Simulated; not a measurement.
Reactions of H5NOSSi (`N[SiH](O)S`).

Computed with an electronic-structure code on PBE0-D4/def2-TZVP structures; ΔE is electronic, products minus reactants. CCSD(T)/CBS is the MP2 limit (def2-TZVPP, def2-QZVPP) plus CCSD(T) − MP2 in def2-TZVPP, frozen cores. This one scheme is used for every species. Each species was taken in one conformer, which may not be the lowest.

Order these by ΔE at CCSD(T)/CBS, lowest first. (Best estimate.)
A. `N[SiH](O)S` + CH₃SH → `CS[SiH](O)S` + NH₃
B. `N[SiH](O)S` + H–F → `N[SiH](F)S` + H₂O
C. `N[SiH](O)S` → `N[Si]O` + H₂S
D. `N[SiH](O)S` + `C[SiH3]` → `C[SiH2][SiH](N)O` + H₂S
E. `N[SiH](O)S` + NH₃ → `N[SiH](N)S` + H₂O
F. `N[SiH](O)S` → `O[SiH]` + `NS`
G. `N[SiH](O)S` + H₂ → `N[SiH2]S` + H₂O

B (-11.3 kcal/mol), A (-0.9 kcal/mol), E (+9.3 kcal/mol), D (+18.8 kcal/mol), G (+21.7 kcal/mol), C (+47.9 kcal/mol), F (+101.7 kcal/mol).

Largest T1 diagnostic: 0.016, for `O[SiH]`.

Wall-clock times of runs on species here: MP2/def2-QZVPP single point (6 runs), 14 to 29 s each. They ran on 2 to 4 threads of various AMD EPYC and Arm Neoverse processors. Shared hosts; development build.
